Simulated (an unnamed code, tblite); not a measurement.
Cost and result up the ladder for Au(NCMe)Me (C3H6AuN) (11 atoms). The state is a singlet with charge 0. Geometry: r2SCAN-D4/def2-SVP.

Cartesian coordinates in Å:
```
Au 1.3071 -0.0829 -0.5977
N -0.5527 0.0343 0.2835
C -1.6059 0.1009 0.7656
C -2.9193 0.1840 1.3682
H -3.0929 1.1980 1.7590
H -3.0016 -0.5350 2.1972
H -3.6936 -0.0458 0.6207
C 3.1245 -0.1967 -1.4724
H 3.2116 0.5301 -2.2980
H 3.2998 -1.2051 -1.8844
H 3.9230 0.0181 -0.7419
```

The unnamed code on 4 threads of Arm Neoverse V1 on a shared host; xTB runs through tblite. Times are rough, summed over both states, and most runs start from the orbitals of an earlier one. PBE0-D4/def2-TZVP serves as the yardstick here, not as an exact answer. The other state is a doublet.

In the def2 sets Au takes a core potential; there is no spin–orbit coupling. The xTB rows come from tblite.

Raw xTB energies of ions are shifted by several eV.

| level | functions | wall time |
| --- | --- | --- |
| GFN2-xTB | 31 | – |
| GFN1-xTB | 37 | – |
| PBE-D4/def2-TZVP | 200 | 5.3 s |
| PBE0-D4/def2-TZVP (with forces) | 200 | 9.8 s |
| r2SCAN-D4/def2-TZVP | 200 | 13 s |

(1) Estimate what each level gives for the vertical IE (eV).

Answers

(1) 
```json
{"level": "GFN2-xTB", "vertical IE (eV)": "12.34", "difference from PBE0-D4/def2-TZVP (eV)": "4.09"}
{"level": "GFN1-xTB", "vertical IE (eV)": "13.27", "difference from PBE0-D4/def2-TZVP (eV)": "5.01"}
{"level": "PBE-D4/def2-TZVP", "vertical IE (eV)": "8.39", "difference from PBE0-D4/def2-TZVP (eV)": "0.14"}
{"level": "PBE0-D4/def2-TZVP (with forces)", "vertical IE (eV)": "8.25", "difference from PBE0-D4/def2-TZVP (eV)": "0.00"}
{"level": "r2SCAN-D4/def2-TZVP", "vertical IE (eV)": "8.33", "difference from PBE0-D4/def2-TZVP (eV)": "0.08"}
```
